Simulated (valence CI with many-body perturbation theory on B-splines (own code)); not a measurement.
# E1 line list for At LIII

Computed by configuration interaction combined with many-body perturbation theory (CI+MBPT): five valence electrons over a frozen Dirac-Fock core [Ar] 3d10, a basis of 11 s, 11 p, 10 d, 8 f, 5 g, 2 h functions for each j, with the one-electron correlation potential Σ1, the two-electron term Σ2, the three-electron term Σ3, Breit, model QED; selected CI, second order for the rest, scaled by the run's own slope (own B-spline code, finite nucleus).

No measured spectrum was set against this ion. As an estimate, large intervals hold to a few tenths of a per cent, small ones and those within an open d or f shell to about a per cent. Among the levels kept, up to 2100 cm⁻¹ of a level comes from second order outside the variational space, and about a tenth of that is noise between levels of different J, which matters for small intervals.

Lines 51 to 100 of 576 in falling wavelength, among levels below 60.717 Ry, chosen from the strongest by gf and those to the six lowest levels. Wavelengths and rates use the calculated energies. Electric multipoles are in the length gauge with retardation, E1 and E2 with the static RPA response of the core. Weak lines are less certain than strong ones. Lines between different terms over intervals too small for the method are left out, as are lines whose strength nearly cancels. Where a level lies close to another of its J and parity, the split of strength between their lines is uncertain. The highest levels of a list are the least certain.

Levels are named by their leading jj configuration (3d3/2^4 stands for four electrons in 3d with j = 3/2), which in mixed levels can hold well under half, so a name can repeat and another be missing. Letters in brackets count levels of one name in rising energy.

| λ vac (Å) | Upper | Lower | A (s⁻¹) | S (a.u.) |
| --- | --- | --- | --- | --- |
| 95.66 | (4s 4p1/2^2 4p3/2 4d5/2) J=1/2 | (4s^2 4p1/2 4p3/2 4d5/2) J=3/2 [b] | 3.80e+10 | 3.28e-02 |
| 95.61 | (4s 4p1/2^2 4p3/2 4f7/2) J=5/2 [a] | (4s^2 4p1/2 4p3/2 4f7/2) J=7/2 [b] | 1.39e+10 | 3.61e-02 |
| 94.78 | (4s 4p1/2 4p3/2^2 4d5/2) J=5/2 [e] | (4s^2 4p3/2^2 4d5/2) J=3/2 | 1.28e+10 | 3.22e-02 |
| 94.64 | (4s 4p1/2^2 4p3/2 4d5/2) J=3/2 [b] | (4s^2 4p1/2 4p3/2 4d5/2) J=1/2 | 2.14e+10 | 3.57e-02 |
| 94.54 | (4s 4p1/2^2 4p3/2 4f5/2) J=7/2 [b] | (4s^2 4p1/2 4p3/2 4f5/2) J=7/2 [c] | 1.18e+10 | 3.92e-02 |
| 94.37 | (4s 4p1/2^2 4p3/2 4f7/2) J=7/2 [a] | (4s^2 4p1/2 4p3/2 4f7/2) J=7/2 [a] | 9.88e+09 | 3.28e-02 |
| 94.35 | (4s 4p1/2 4p3/2^2 4d5/2) J=3/2 [a] | (4s^2 4p3/2^2 4d5/2) J=1/2 | 2.03e+10 | 3.37e-02 |
| 94.25 | (4s 4p1/2^2 4p3/2 4f7/2) J=7/2 [a] | (4s^2 4p1/2 4p3/2 4f5/2) J=9/2 | 1.19e+10 | 3.93e-02 |
| 94.20 | (4s 4p1/2^2 4p3/2 4f5/2) J=5/2 [b] | (4s^2 4p1/2 4p3/2 4f5/2) J=5/2 [b] | 1.30e+10 | 3.21e-02 |
| 94.12 | (4s 4p1/2^2 4p3/2^2) J=1/2 | (4s^2 4p1/2 4p3/2^2) J=1/2 | 4.65e+10 | 3.83e-02 |
| 94.06 | (4s 4p1/2 4p3/2^2 4d5/2) J=7/2 [d] | (4s^2 4p3/2^2 4d5/2) J=5/2 [a] | 1.70e+10 | 5.57e-02 |
| 93.64 | (4s 4p1/2^2 4d5/2^2) J=9/2 [a] | (4s^2 4p1/2 4p3/2 4f7/2) J=7/2 [a] | 7.70e+09 | 3.12e-02 |
| 93.33 | (4s 4p1/2^2 4p3/2 4d5/2) J=3/2 [b] | (4s^2 4p1/2 4p3/2 4d5/2) J=3/2 [b] | 2.80e+10 | 4.49e-02 |
| 93.04 | (4s 4p1/2 4p3/2^2 4d3/2) J=7/2 [c] | (4s^2 4p3/2^2 4d3/2) J=7/2 | 2.51e+10 | 7.97e-02 |
| 92.73 | (4s 4p1/2^2 4p3/2 4d5/2) J=3/2 [a] | (4s^2 4p1/2 4p3/2 4d5/2) J=5/2 [a] | 3.44e+10 | 5.42e-02 |
| 92.64 | (4s 4p1/2^2 4d5/2^2) J=5/2 | (4s^2 4p1/2 4p3/2 4f7/2) J=3/2 | 2.46e+10 | 5.80e-02 |
| 92.54 | (4s 4p1/2^2 4d5/2^2) J=5/2 | (4s^2 4p1/2 4p3/2 4f7/2) J=5/2 [b] | 2.10e+10 | 4.94e-02 |
| 92.47 | (4s 4p1/2^2 4d3/2 4d5/2) J=7/2 [b] | (4s^2 4p1/2 4d3/2 4d5/2) J=9/2 | 3.70e+10 | 1.16e-01 |
| 92.44 | (4s 4p1/2 4p3/2^2 4d3/2) J=5/2 [d] | (4s^2 4p3/2^2 4d3/2) J=5/2 | 1.20e+10 | 2.80e-02 |
| 92.42 | (4s 4p1/2 4p3/2^2 4d5/2) J=5/2 [d] | (4s^2 4p3/2^2 4d5/2) J=5/2 [a] | 2.08e+10 | 4.86e-02 |
| 91.32 | (4s 4p1/2^2 4p3/2 4d5/2) J=7/2 [a] | (4s^2 4p1/2 4p3/2 4d5/2) J=9/2 | 1.49e+10 | 4.47e-02 |
| 91.29 | (4s 4p1/2 4p3/2^2 4d5/2) J=3/2 [d] | (4s^2 4p3/2^2 4d5/2) J=3/2 | 2.74e+10 | 4.12e-02 |
| 91.22 | (4s 4p1/2^2 4p3/2 4f5/2) J=3/2 [b] | (4s^2 4p1/2 4p3/2 4f5/2) J=3/2 [b] | 1.95e+10 | 2.92e-02 |
| 90.11 | (4s 4p1/2^2 4p3/2 4f7/2) J=7/2 [b] | (4s^2 4p1/2 4p3/2 4f7/2) J=9/2 [b] | 3.01e+10 | 8.68e-02 |
| 90.11 | (4s 4p1/2 4p3/2^2 4d5/2) J=3/2 [c] | (4s^2 4p3/2^2 4d5/2) J=5/2 [a] | 2.83e+10 | 4.09e-02 |
| 90.10 | (4s 4p1/2 4p3/2^2 4d5/2) J=5/2 [f] | (4s^2 4p3/2^2 4d5/2) J=5/2 [b] | 2.48e+10 | 5.37e-02 |
| 89.59 | (4s 4p1/2^2 4p3/2 4f7/2) J=7/2 [b] | (4s^2 4p1/2 4p3/2 4f7/2) J=7/2 [b] | 1.57e+10 | 4.47e-02 |
| 89.30 | (4s 4p1/2^2 4p3/2 4f7/2) J=9/2 | (4s^2 4p1/2 4p3/2 4f7/2) J=11/2 | 4.27e+10 | 1.50e-01 |
| 89.26 | (4s 4p1/2^2 4p3/2 4d5/2) J=5/2 [b] | (4s^2 4p1/2 4p3/2 4d5/2) J=7/2 [b] | 4.71e+10 | 9.92e-02 |
| 88.85 | (4s 4p1/2 4p3/2^2 4d5/2) J=7/2 [b] | (4s^2 4p3/2^2 4d5/2) J=7/2 | 2.05e+10 | 5.67e-02 |
| 88.67 | (4s 4p1/2^2 4p3/2 4d5/2) J=5/2 [b] | (4s^2 4p1/2 4p3/2 4d5/2) J=5/2 [b] | 1.66e+10 | 3.42e-02 |
| 88.66 | (4s 4p1/2 4p3/2^2 4d5/2) J=3/2 [e] | (4s^2 4p3/2^2 4d5/2) J=5/2 [b] | 3.59e+10 | 4.95e-02 |
| 88.46 | (4s 4p1/2^2 4p3/2 4f7/2) J=7/2 [b] | (4s^2 4p1/2 4p3/2 4f7/2) J=5/2 [a] | 1.15e+10 | 3.15e-02 |
| 88.37 | (4s 4p1/2^2 4d3/2 4d5/2) J=5/2 [b] | (4s^2 4p1/2 4d3/2 4d5/2) J=7/2 | 2.44e+10 | 4.99e-02 |
| 88.11 | (4s 4p1/2 4p3/2^2 4d5/2) J=5/2 [b] | (4s^2 4p3/2^2 4d5/2) J=7/2 | 2.22e+10 | 4.50e-02 |
| 87.64 | (4s 4p1/2^2 4p3/2 4f5/2) J=7/2 [b] | (4s^2 4p1/2 4p3/2 4f5/2) J=9/2 | 3.29e+10 | 8.73e-02 |
| 87.29 | (4s 4p1/2^2 4p3/2 4f5/2) J=5/2 [b] | (4s^2 4p1/2 4p3/2 4f5/2) J=7/2 [b] | 1.74e+10 | 3.43e-02 |
| 87.22 | (4s 4p1/2^2 4p3/2^2) J=3/2 | (4s^2 4p1/2 4p3/2^2) J=5/2 | 5.57e+10 | 7.30e-02 |
| 87.06 | (4s 4p1/2 4p3/2^3) J=1/2 | (4s^2 4p3/2^3) J=3/2 | 4.36e+10 | 2.84e-02 |
| 86.92 | (4p1/2^2 4p3/2^3) J=3/2 | (4s 4p1/2 4p3/2^3) J=5/2 | 6.57e+10 | 8.51e-02 |
| 86.35 | (4s 4p1/2^2 4p3/2 4d3/2) J=3/2 [b] | (4s^2 4p1/2 4p3/2 4d3/2) J=5/2 [a] | 2.89e+10 | 3.68e-02 |
| 86.27 | (4s 4p1/2 4p3/2^3) J=3/2 [b] | (4s^2 4p3/2^3) J=3/2 | 3.21e+10 | 4.07e-02 |
| 86.22 | (4s 4p1/2^2 4p3/2 4f7/2) J=9/2 | (4s^2 4p1/2 4p3/2 4f7/2) J=9/2 [a] | 1.54e+10 | 4.87e-02 |
| 85.97 | (4s 4p1/2^2 4p3/2 4d5/2) J=7/2 [b] | (4s^2 4p1/2 4p3/2 4d5/2) J=9/2 | 3.79e+10 | 9.51e-02 |
| 85.60 | (4s 4p1/2 4p3/2^2 4d5/2) J=7/2 [c] | (4s^2 4p3/2^2 4d5/2) J=9/2 | 3.41e+10 | 8.46e-02 |
| 85.25 | (4s 4p1/2^2 4p3/2 4d3/2) J=5/2 [b] | (4s^2 4p1/2 4p3/2 4d3/2) J=7/2 | 5.36e+10 | 9.84e-02 |
| 84.45 | (4s 4p1/2 4p3/2^2 4d5/2) J=9/2 [c] | (4s^2 4p3/2^2 4d5/2) J=9/2 | 3.31e+10 | 9.83e-02 |
| 83.73 | (4s 4p1/2 4p3/2^2 4d5/2) J=7/2 [d] | (4s^2 4p3/2^2 4d5/2) J=9/2 | 1.27e+10 | 2.95e-02 |
| 83.36 | (4s 4p1/2^2 4p3/2^2) J=3/2 | (4s^2 4p1/2 4p3/2^2) J=3/2 | 1.85e+10 | 2.12e-02 |
| 83.31 | (4s 4p1/2 4p3/2^2 4d3/2) J=5/2 [e] | (4s^2 4p3/2^2 4d3/2) J=7/2 | 4.18e+10 | 7.16e-02 |

The run behind this needed 4.1 min of wall time on one thread of Intel Xeon 6975P-C (Granite Rapids). The host was shared, so the time is rough.
